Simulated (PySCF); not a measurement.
Si(GeH3)(Me)3, C₃H₁₂GeSi, SMILES C[Si](C)(C)[GeH3] (GFN2-xTB optimised geometry):

```
17

C      1.059    -1.362     2.677
Si    -0.280    -0.421     1.697
C     -1.486    -1.664     0.900
C     -1.237     0.740     2.870
Ge     0.752     0.862     0.000
H      0.630    -1.970     3.467
H      1.761    -0.671     3.135
H      1.626    -2.020     2.024
H     -2.254    -1.149     0.330
H     -1.984    -2.279     1.645
H     -0.963    -2.329     0.219
H     -1.728     0.192     3.668
H     -0.569     1.464     3.328
H     -2.000     1.294     2.330
H      2.254     0.862     0.000
H      0.429     0.461    -1.411
H      0.429     2.329     0.000
```

Calculation: PySCF with B3LYP/def2-SVP.

Q: What are the frontier orbital energies and the dipole moment?

A: HOMO-2 -8.33 eV, HOMO-1 -8.33 eV, HOMO -7.55 eV, LUMO 0.66 eV, LUMO+1 0.66 eV; dipole moment 1.60 D.

On the same geometry PBE/def2-SVP run with PySCF gives HOMO-2 -7.24 eV, HOMO-1 -7.24 eV, HOMO -6.61 eV, LUMO 0.04 eV, LUMO+1 0.04 eV; dipole moment 1.59 D.

Meta-Löwdin charges at B3LYP/def2-SVP: C1 -0.53, Si2 0.72, C3 -0.53, C4 -0.53, Ge5 0.08, H6 0.11, H7 0.11, H8 0.11, H9 0.11, H10 0.11, H11 0.11, H12 0.11, H13 0.11, H14 0.11, H15 -0.06, H16 -0.06, H17 -0.06.
